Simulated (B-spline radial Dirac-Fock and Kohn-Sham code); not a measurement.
Th¹²⁺: scattering cross sections and density moments

System: thorium as Th¹²⁺, 1s2 2s2 2p6 3s2 3p6 3d10 4s2 4p6 4d10 4f14 5s2 5p6 5d10.

The run's input, task.json:

```json
{"items": [{
  "Z": 90,
  "q": 12,
  "cfg": [[1, 0, 2], [2, 0, 2], [2, 1, 6], [3, 0, 2], [3, 1, 6], [3, 2, 10], [4, 0, 2], [4, 1, 6], [4, 2, 10], [4, 3, 14], [5, 0, 2], [5, 1, 6], [5, 2, 10]],
  "A": 232,
  "rrms": 5.7848,
  "do": ["scatter"],
  "s": [0.0, 0.05, 0.1, 0.15, 0.2, 0.25, 0.3, 0.35, 0.4, 0.45, 0.5, 0.6, 0.7, 0.8, 0.9, 1.0, 1.1, 1.2, 1.4, 1.6, 1.8, 2.0, 2.5, 3.0, 3.5, 4.0, 5.0, 6.0],
  "pz": [0, 0.1, 0.2, 0.3, 0.4, 0.5, 0.6, 0.8, 1.0, 1.2, 1.4, 1.6, 1.8, 2.0, 2.5, 3.0, 4.0, 5.0, 7.0, 10.0, 15.0, 20.0, 30.0, 40.0, 60.0, 100.0],
  "hv_scatter": [2000, 5000, 10000, 20000, 30000, 100000, 500000, 1000000]
}]}
```

Run with: `python xray_run.py task.json out`

Model: Dirac-Fock densities. Program: a radial finite-basis atomic code.

```
Sum of ⟨r⟩                          : 29.78 bohr
Sum of ⟨r²⟩                         : 19.58 bohr²
Sum of ⟨1/r⟩                        : 749.52 per bohr
Langevin diamagnetic susceptibility : -15.5 × 10⁻⁶ cm³/mol
Lamb shielding (α²/3)Σ⟨1/r⟩         : 13300 ppm
```

Coherent scattering is the Thomson cross section weighted by f₀², without anomalous dispersion; incoherent scattering is Klein-Nishina weighted by S. The Lamb formula is the non-relativistic shielding expression. Electron correlation is left out. A dash stands where the photon energy is too low for the impulse approximation behind that column.

| hν (keV) | coherent (b) | incoherent (b) | incoherent per electron (b) |
| --- | --- | --- | --- |
| 2 | 3862 | – | – |
| 5 | 3141 | 4.464 | 0.0572 |
| 10 | 2018 | 10.36 | 0.133 |
| 20 | 993.9 | 18.61 | 0.239 |
| 30 | 586.8 | 23.44 | 0.301 |
| 100 | 93.25 | 31.07 | 0.398 |
| 500 | 5.157 | 21.83 | 0.280 |
| 1000 | 1.360 | 16.25 | 0.208 |

Incoherent scattering overtakes coherent scattering between 100 and 500 keV.

Values without a named source are computed, but for edge energies of neutral atoms, which are taken from tables.
